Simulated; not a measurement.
Isolated molecules relaxed with PBE0-D4/def2-TZVP; ΔE leaves out vibrations. CCSD(T)/CBS is the MP2 limit (def2-TZVPP, def2-QZVPP) plus CCSD(T) − MP2 in def2-TZVPP, frozen cores. This one scheme is used for every species. Functionals use def2-TZVPP. HSE06 is defined as in plane-wave codes. For Ga outer-core shells are correlated without core-valence functions, which leaves a few kJ/mol of doubt a bond. Scalar relativity is left out up to krypton. Close contacts that the SMILES don't draw, and that count in the energies: Ga···Cl 2.52 Å in `B[CH](Cl)[GaH2]`.

Consider the formal exchange of groups at a C–Ga bond: `B[CH](Cl)[GaH2]` + SiH₄ → `BC([SiH3])Cl` + `[GaH3]`.

```tsv
level	ΔE (kJ/mol)	difference from CCSD(T)/CBS
r2SCAN-D4	43.7	1.7
B97M-V	32.7	-9.3
PBE0-D4	37.8	-4.2
r2SCAN0-D4	38.1	-3.9
BHLYP-D4	27.8	-14.2
B2PLYP	36.7	-5.3
PBE-QIDH	37.3	-4.7
PBE	44.7	2.7
r2SCAN	43.9	1.9
r2SCANh	41.5	-0.5
r2SCAN0	38.3	-3.7
HSE06	38.1	-3.9
CAM-B3LYP	30.0	-12.0
LC-ωPBE	28.3	-13.7
HF/def2-QZVPP	7.9	-34.1
MP2/CBS(def2)	44.4	2.4
CCSD(T)/CBS	42.0	0
```

Largest T1 diagnostic among the species: 0.013.

From PBE to PBE0 (25 % exact exchange), in def2-TZVPP and without D4, ΔE moves by −7.1 kJ/mol. At CCSD(T), def2-SVP lies −4.7 kJ/mol from the extrapolated value and def2-TZVPP −1.0 kJ/mol.

CCSD(T)/CBS has its own doubt, a few kJ/mol and more with outer-core shells, so smaller differences from it don't rank the levels.

Wall-clock times of runs on species here (4 to 10 atoms): CCSD(T)/def2-SVP single point (4 runs), 0.15 to 15 s each; PBE0-D4/def2-TZVP vibrational analysis (4 runs), 9 s to 4.4 min each. They ran on 2 to 4 threads of Intel Xeon Platinum 8259CL (where recorded). Some hosts were shared, and the program was a development build.
